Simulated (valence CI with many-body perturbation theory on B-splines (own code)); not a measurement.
# E1 transitions of Bk LXXXIV

Calculated by valence CI with perturbative core correlation (CI+MBPT): four valence electrons over a frozen Dirac-Fock core [Ne], a basis of 11 s, 11 p, 9 d, 7 f, 5 g, 2 h, 1 i functions for each j, with the one-electron correlation potential Σ1 (screened to all orders), the two-electron term Σ2, the three-electron term Σ3, Breit, model QED; selected single and double excitations, second order for the rest (own B-spline code, finite nucleus).

No measured spectrum was set against this ion. As an estimate, large intervals hold to a few tenths of a per cent, small ones and those within an open d or f shell to about a per cent.

Lines 151 to 200 of 279 in falling wavelength, among levels below 3767.3 eV, chosen from the strongest by gf and those to the six lowest levels. Wavelengths and rates use the calculated energies. Electric multipoles are in the length gauge, E1 and E2 with the static RPA response of the core. Weak lines are less certain than strong ones. Lines between different terms over intervals too small for the method are left out, as are lines whose strength nearly cancels. The highest levels of a list are the least certain.

Levels are named by their leading jj configuration (3d3/2^4 stands for four electrons in 3d with j = 3/2), which in mixed levels can hold well under half, so a name can repeat and another be missing. Letters in brackets count levels of one name in rising energy.

| λ vac (Å) | Upper | Lower | A (s⁻¹) | log gf | Branch % |
| --- | --- | --- | --- | --- | --- |
| 7.464 | (3s 3p1/2 3p3/2 3d3/2) J=2 [b] | (3s 3p1/2^2 3p3/2) J=1 | 1.44e+12 | -1.22 | 10.7 |
| 7.452 | (3s 3p1/2 3p3/2^2) J=2 [b] | (3s^2 3p1/2 3p3/2) J=1 | 1.44e+12 | -1.22 | 11.3 |
| 7.449 | (3p1/2^2 3p3/2^2) J=0 | (3s 3p1/2^2 3p3/2) J=1 | 1.16e+13 | -1.02 | 97.8 |
| 7.446 | (3s 3p1/2 3p3/2 3d3/2) J=3 [b] | (3s^2 3p1/2 3d3/2) J=2 | 7.23e+12 | -0.38 | 24.3 |
| 7.441 | (3s 3p1/2 3p3/2 3d5/2) J=2 [c] | (3s^2 3p1/2 3d5/2) J=3 | 8.07e+11 | -1.47 | 12.7 |
| 7.438 | (3s 3p1/2 3d3/2^2) J=2 [b] | (3s 3p1/2^2 3d3/2) J=1 | 1.26e+13 | -0.28 | 97.6 |
| 7.436 | (3s 3p1/2 3p3/2 3d5/2) J=3 [d] | (3s^2 3p1/2 3d5/2) J=3 | 9.98e+12 | -0.24 | 45.7 |
| 7.432 | (3s 3p1/2 3p3/2^2) J=1 [a] | (3s^2 3p1/2 3p3/2) J=1 | 9.26e+12 | -0.64 | 99.0 |
| 7.426 | (3s 3p1/2 3p3/2 3d5/2) J=2 [c] | (3s^2 3p1/2 3d5/2) J=2 | 3.52e+12 | -0.84 | 55.2 |
| 7.421 | (3s 3p1/2 3p3/2 3d5/2) J=1 [c] | (3s^2 3p1/2 3d5/2) J=2 | 2.64e+12 | -1.18 | 63.0 |
| 7.420 | (3s 3p1/2 3p3/2 3d5/2) J=3 [d] | (3s^2 3p1/2 3d5/2) J=2 | 1.01e+13 | -0.23 | 46.3 |
| 7.416 | (3p1/2^2 3p3/2 3d3/2) J=1 | (3s 3p1/2^2 3d3/2) J=1 | 4.43e+12 | -0.96 | 53.2 |
| 7.414 | (3s 3p1/2 3p3/2 3d3/2) J=1 [b] | (3s^2 3p1/2 3d3/2) J=2 | 5.25e+12 | -0.89 | 16.7 |
| 7.408 | (3p1/2^2 3p3/2^2) J=2 | (3s 3p1/2^2 3p3/2) J=2 | 1.65e+12 | -1.17 | 16.2 |
| 7.398 | (3s 3p1/2 3p3/2 3d3/2) J=3 [c] | (3s^2 3p1/2 3d3/2) J=2 | 2.70e+13 | 0.19 | 82.8 |
| 7.392 | (3s 3p1/2 3p3/2^2) J=1 [b] | (3s^2 3p1/2 3p3/2) J=2 | 3.27e+13 | -0.10 | 79.7 |
| 7.390 | (3s 3p1/2 3p3/2 3d3/2) J=1 [c] | (3s^2 3p1/2 3d3/2) J=2 | 3.19e+13 | -0.11 | 88.7 |
| 7.388 | (3p1/2^2 3p3/2 3d3/2) J=3 | (3s 3p1/2^2 3d3/2) J=2 | 2.98e+13 | 0.23 | 99.1 |
| 7.371 | (3s 3p1/2 3p3/2 3d3/2) J=1 [b] | (3s 3p1/2^2 3p3/2) J=1 | 1.43e+12 | -1.46 | 4.6 |
| 7.371 | (3s 3p1/2 3p3/2 3d3/2) J=2 [c] | (3s^2 3p1/2 3d3/2) J=2 | 6.16e+12 | -0.60 | 12.7 |
| 7.368 | (3s 3p1/2 3p3/2 3d5/2) J=2 [d] | (3s^2 3p1/2 3d5/2) J=3 | 2.65e+13 | 0.03 | 74.9 |
| 7.352 | (3s 3p1/2 3p3/2 3d5/2) J=2 [d] | (3s^2 3p1/2 3d5/2) J=2 | 6.81e+12 | -0.56 | 19.3 |
| 7.348 | (3s 3p1/2 3p3/2 3d3/2) J=1 [c] | (3s 3p1/2^2 3p3/2) J=1 | 2.84e+11 | -2.16 | 0.8 |
| 7.340 | (3s 3p1/2 3p3/2^2) J=1 [b] | (3s^2 3p1/2 3p3/2) J=1 | 8.21e+12 | -0.70 | 20.1 |
| 7.329 | (3s 3p1/2 3p3/2 3d3/2) J=2 [c] | (3s 3p1/2^2 3p3/2) J=1 | 2.04e+12 | -1.09 | 4.2 |
| 7.324 | (3s 3p1/2 3p3/2 3d3/2) J=2 [b] | (3s 3p1/2^2 3p3/2) J=2 | 3.17e+12 | -0.90 | 23.5 |
| 7.309 | (3s^2 3d3/2^2) J=2 | (3s^2 3p1/2 3d3/2) J=1 | 6.71e+13 | 0.43 | 72.2 |
| 7.265 | (3s 3p1/2 3p3/2 3d3/2) J=3 [b] | (3s 3p1/2^2 3p3/2) J=2 | 2.24e+13 | 0.09 | 75.3 |
| 7.261 | (3s^2 3p3/2 3d3/2) J=3 | (3s^2 3p1/2 3p3/2) J=2 | 2.66e+13 | 0.17 | 99.9 |
| 7.236 | (3s 3p1/2 3p3/2 3d3/2) J=2 [d] | (3s^2 3p1/2 3d3/2) J=2 | 1.89e+13 | -0.13 | 30.7 |
| 7.235 | (3s 3p1/2 3p3/2 3d3/2) J=1 [b] | (3s 3p1/2^2 3p3/2) J=2 | 2.45e+13 | -0.24 | 78.1 |
| 7.220 | (3s 3p1/2 3p3/2 3d3/2) J=3 [c] | (3s 3p1/2^2 3p3/2) J=2 | 5.48e+12 | -0.52 | 16.8 |
| 7.220 | (3s^2 3d3/2 3d5/2) J=3 | (3s^2 3p1/2 3d5/2) J=3 | 3.53e+13 | 0.29 | 65.0 |
| 7.217 | (3s 3p1/2 3d3/2^2) J=1 [a] | (3s 3p1/2^2 3d3/2) J=2 | 1.77e+13 | -0.38 | 43.5 |
| 7.212 | (3s 3p1/2 3p3/2 3d3/2) J=1 [c] | (3s 3p1/2^2 3p3/2) J=2 | 3.64e+12 | -1.07 | 10.1 |
| 7.212 | (3s 3p1/2 3p3/2 3d3/2) J=1 [d] | (3s^2 3p1/2 3d3/2) J=2 | 5.94e+11 | -1.86 | 0.9 |
| 7.205 | (3s^2 3d3/2 3d5/2) J=3 | (3s^2 3p1/2 3d5/2) J=2 | 1.77e+13 | -0.02 | 32.5 |
| 7.195 | (3s 3p1/2 3p3/2 3d3/2) J=2 [d] | (3s 3p1/2^2 3p3/2) J=1 | 1.51e+13 | -0.23 | 24.5 |
| 7.195 | (3s^2 3p3/2 3d3/2) J=1 | (3s^2 3p1/2 3p3/2) J=2 | 3.59e+12 | -1.08 | 6.4 |
| 7.194 | (3s 3p1/2 3p3/2 3d3/2) J=2 [c] | (3s 3p1/2^2 3p3/2) J=2 | 3.81e+13 | 0.17 | 78.5 |
| 7.185 | (3s^2 3p3/2 3d3/2) J=2 | (3s^2 3p1/2 3p3/2) J=2 | 5.15e+13 | 0.30 | 74.8 |
| 7.175 | (3s^2 3d3/2 3d5/2) J=4 | (3s^2 3p1/2 3d5/2) J=3 | 4.30e+13 | 0.48 | 97.1 |
| 7.172 | (3s 3p1/2 3p3/2 3d3/2) J=1 [d] | (3s 3p1/2^2 3p3/2) J=1 | 5.95e+13 | 0.14 | 90.5 |
| 7.171 | (3s 3p1/2 3d3/2^2) J=1 [b] | (3s 3p1/2^2 3d3/2) J=2 | 9.54e+12 | -0.66 | 21.0 |
| 7.170 | (3s 3p1/2 3d3/2^2) J=1 [a] | (3s 3p1/2^2 3d3/2) J=1 | 2.29e+13 | -0.28 | 56.3 |
| 7.166 | (3s 3p1/2 3d3/2^2) J=0 | (3s 3p1/2^2 3d3/2) J=1 | 4.67e+13 | -0.44 | 99.8 |
| 7.166 | (3s^2 3d3/2 3d5/2) J=2 | (3s^2 3p1/2 3d5/2) J=3 | 1.26e+13 | -0.31 | 23.0 |
| 7.159 | (3s^2 3d3/2^2) J=0 [b] | (3s^2 3p1/2 3d3/2) J=1 | 1.01e+14 | -0.11 | 99.4 |
| 7.152 | (3s 3p1/2 3d3/2^2) J=2 [c] | (3s 3p1/2^2 3d3/2) J=2 | 5.28e+13 | 0.31 | 82.8 |
| 7.152 | (3s^2 3d3/2^2) J=0 [a] | (3s 3p1/2^2 3p3/2) J=1 | 4.01e+13 | -0.51 | 77.9 |

Task: How does gf follow from A for the line at 7.175 Å?

Result: gf = 1.4992 × (2J+1)_upper × A / σ², with σ = 13936340 cm⁻¹ and 2J+1 = 9: gf = 2.99.

Timing: the calculation behind this needed 3.4 min on one thread of Arm Neoverse V1. The host was shared with other jobs.
